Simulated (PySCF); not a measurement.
(1E)-1-chloro-1-fluorobuta-1,3-diene (C4H4ClF), SMILES C(/Cl)(=C\C=C)F. Atoms are numbered in the order given.

```xyz
10

C     -0.4352    -3.1118     0.0000
C      0.2124    -1.9311     0.0000
C     -0.4553    -0.6465     0.0000
C      0.2032     0.5274     0.0000
F      1.5287     0.6038     0.0000
Cl    -0.5442     2.0752     0.0000
H     -1.5292    -3.1621     0.0000
H      0.1116    -4.0579     0.0000
H      1.3083    -1.9145     0.0000
H     -1.5476    -0.6066     0.0000
```
Charge 0, spin multiplicity 1.

Geometry optimised at r2SCAN-D4/def2-SVP. Other conformers were not sampled.

These are PBE0/def2-TZVP (PySCF) values and carry that method's errors.

ESP charges are fitted to the potential on shells at 1.4 to 2.0 van der Waals radii. Atomic charges (e):

```
atom    IAO  ESP fit  meta-Löwdin  Löwdin
----  -----  -------  -----------  ------
C1    -0.32    -0.61        -0.26   -0.20
C2    -0.14     0.12        -0.10   -0.20
C3    -0.21    -0.29        -0.18   -0.19
C4      [?]     0.14         0.26   -0.61
F5    -0.25    -0.09        -0.24    0.21
Cl6    0.01    -0.04        -0.01    0.42
H7      [?]     0.24         0.12    0.13
H8      [?]     0.22         0.13    0.13
H9      [?]     0.12         0.13    0.15
H10     [?]     0.18         0.14    0.16
```

Some entries are withheld; supply them. (Estimate from the structure and the level; the computed values follow.)


- C4, IAO: 0.26
- H7, IAO: 0.15
- H8, IAO: 0.16
- H9, IAO: 0.16
- H10, IAO: 0.17

Computed Mayer and Wiberg (Löwdin basis) orders of the bonds:
```
bond    Mayer  Wiberg
------  -----  ------
C1–C2    1.85    2.09
C2–C3    1.09    1.33
C3–C4    1.78    1.92
C4–F5    1.11    1.78
C4–Cl6   1.17    1.76
C1–H7    0.96    0.89
C1–H8    0.96    0.89
C2–H9    0.94    0.82
C3–H10   0.93    0.81
```
